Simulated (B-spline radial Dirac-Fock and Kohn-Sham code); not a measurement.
Relativistic shifts of the levels of Ac⁷³⁺

System: Ac⁷³⁺, configuration [Ne] 3s2 3p4.

Both columns are ΔSCF binding energies of the configuration average from a radial atomic solver: non-relativistic Hartree-Fock with a point nucleus, and Dirac-Fock with a finite nucleus and the Coulomb interaction alone, averaged over the two j levels with weights 2j+1.

| shell | Hartree-Fock (eV) | Dirac-Fock (eV) | shift (eV) | shift (%) |
| --- | --- | --- | --- | --- |
| 1s | 100690.3 | 113998.9 | +13308.58 | +13.22 |
| 2s | 22421.3 | 26252.3 | +3831.00 | +17.09 |
| 3s | 9258.3 | 10445.8 | +1187.52 | +12.83 |
| 3p | 9062.9 | 9596.0 | +533.04 | +5.88 |

Relativity binds 1s, 2s, 3s, 3p more strongly, among those listed most of all 2s in relative terms.

Values without a named source are computed, but for edge energies of neutral atoms, which are taken from tables.
